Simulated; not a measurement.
Results of a calculation; reference values are marked as such.
Species: Np85+. Configuration: [He] 2s2 2p4 (the NIST ground configuration).

Code: a radial shooting solver on a logarithmic mesh with Libxc functionals. Model: Dirac Kohn-Sham, LDA (Slater exchange, Perdew-Wang correlation), spin-unpolarised, spherical densities, point nucleus; open shells fill j = l - 1/2 first.

Energy parts (hartree):
total: -16723.1296
kinetic: 22471.1560
electron-nucleus: -39824.6872
Hartree: 776.0858
exchange-correlation: -145.6843

Orbitals (lengths in bohr, moments of r in powers of bohr; <r^-3> diverges for s and p1/2):
orbital	occ.	eigenvalue (hartree)	<1/r>	<r^-3>
1s1/2	2	-4734.557	125.6	-
2s1/2	2	-1153.442	32.54	-
2p1/2	2	-1133.052	32.33	-
2p3/2	2	-976.5869	23.65	38980
3s1/2	0	-480.4344	13.07	-
3p1/2	0	-473.7970	12.97	-
3p3/2	0	-428.9716	10.49	12270

The highest occupied level is 2p3/2 at -26574 eV. Summed over all electrons, <r^2> = 0.01951 bohr^2, which gives a Langevin (diamagnetic) susceptibility term of -0.0154 x 10^-6 cm^3/mol. The density falls to 0.001 e/bohr^3 at r = 0.24 bohr. For comparison, the ionisation energy in NIST's Atomic Spectra Database is 26770 eV (theoretical). In exact Kohn-Sham theory the highest level is minus the ionisation energy; the functional's error, spin-orbit coupling or QED terms that a run lacks, the filling of open shells and the uncertainty of a tabulated value can all part the two.

Beside tabulated values, note that spin-unpolarised runs miss the spin-polarisation part of the exchange energy of open shells.

Time and hardware: the run behind this took 0.04 s on one thread (processor not recorded).
